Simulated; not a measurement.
All-electron atom: the sulfur ion S+ in [Ne] 3s2 3p3.

Calculated with a radial shooting solver on a logarithmic mesh with Libxc functionals: non-relativistic Kohn-Sham, exchange-only B88, spin-polarised, spherical densities, point nucleus; open shells are filled with parallel spins first.

Energy parts (Ry):
total: -794.32069
kinetic: 794.32069
electron-nucleus: -1880.12768
Hartree: 340.97738
exchange: -49.49109

Orbitals (lengths in bohr, moments of r in powers of bohr; r(90%) holds 90 % of the orbital's charge):
| orbital | occ. | eigenvalue (Ry) | r(90%) |
|---|---|---|---|
| 1s up | 1 | -177.1036 | 0.174 |
| 1s down | 1 | -177.0697 | 0.174 |
| 2s up | 1 | -16.22207 | 0.755 |
| 2s down | 1 | -16.18571 | 0.754 |
| 2p up | 3 | -12.27912 | 0.739 |
| 2p down | 3 | -12.22975 | 0.737 |
| 3s up | 1 | -2.05382 | 2.46 |
| 3s down | 1 | -1.74567 | 2.52 |
| 3p up | 3 | -1.26537 | 2.91 |
| 3p down | 0 | -0.97593 | 3.11 |

The highest occupied level is 3p up at -17.216 eV. The density falls to 0.001 e/bohr^3 at r = 3.70 bohr. For comparison, the ionisation energy in NIST's Atomic Spectra Database is 23.338 eV (measured). In exact Kohn-Sham theory the highest level is minus the ionisation energy, but local and semilocal functionals leave it too shallow, through self-interaction and a potential that decays too fast; potentials with the right tail come closer. Virial ratio -V/T = 2.00000. The spin density at the nucleus is -0.2577 e/bohr^3 (1s -0.2967, 2s 0.0691, 3s -0.0301), a Fermi contact field of -13.5 T. Summed over all electrons, <r^2> = 20.85 bohr^2, which gives a Langevin (diamagnetic) susceptibility term of -16.5 x 10^-6 cm^3/mol. Spin moment in Bohr magnetons: 3.

The calculation behind this took 0.09 s (wall time) on one thread (processor not recorded).
